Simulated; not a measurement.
C2H5FInN, relaxed with RKS PBE0-D4/def2-TZVP from a GFN2-xTB geometry. The force threshold is 0.005 eV/Å; the program also tests the step.

The species carries charge 0 and has multiplicity 1. In: def2 effective core potential. The bonds changed during the relaxation, so this is another structure than the one it started from.

Start:

```xyz
10

C     0.193   -0.578   -1.105
C    -0.364   -0.321    0.238
F    -1.632    0.155    0.197
N     0.067   -0.545    1.398
In   -0.675    1.961    2.043
H    -0.516   -1.153   -1.697
H     0.337    0.388   -1.585
H     1.146   -1.094   -1.040
H     1.012   -0.913    1.414
H     0.433    2.101    0.137
```

```
         step  energy (eV)  largest force (eV/Å)  largest move (Å)
            1  -11531.2818                 1.070             0.000
            2  -11531.5299                 0.512             0.195
            3  -11531.5897                 0.434             0.198
            4  -11531.5907                 0.223             0.200
            5  -11531.6072                 0.227             0.088
 6 (rejected)  -11531.5574                 1.577             0.200
            7  -11531.6139                 0.070             0.096
            8  -11531.6152                 0.053             0.047
            9  -11531.6163                 0.049             0.061
           10  -11531.6167                 0.025             0.026
           11  -11531.6168                 0.032             0.026
           12  -11531.6168                 0.030             0.001
13 (rejected)  -11531.6168                 0.020             0.017
           14  -11531.6168                 0.046             0.009
           15  -11531.6169                 0.008             0.003
           16  -11531.6169                 0.003             0.001
```

End:

```xyz
10

C     0.208   -0.698   -1.152
C    -0.424   -0.367    0.146
F    -1.659    0.107   -0.015
N    -0.002   -0.447    1.324
In   -0.283    2.108    2.299
H    -0.436   -1.370   -1.722
H     0.318    0.227   -1.722
H     1.186   -1.154   -1.010
H     0.941   -0.820    1.355
H     0.151    2.414    0.497
```

Hardware: 4 threads of an Arm Neoverse V1 on a shared host. Wall time 62 s, peak host memory 0.58 GiB.
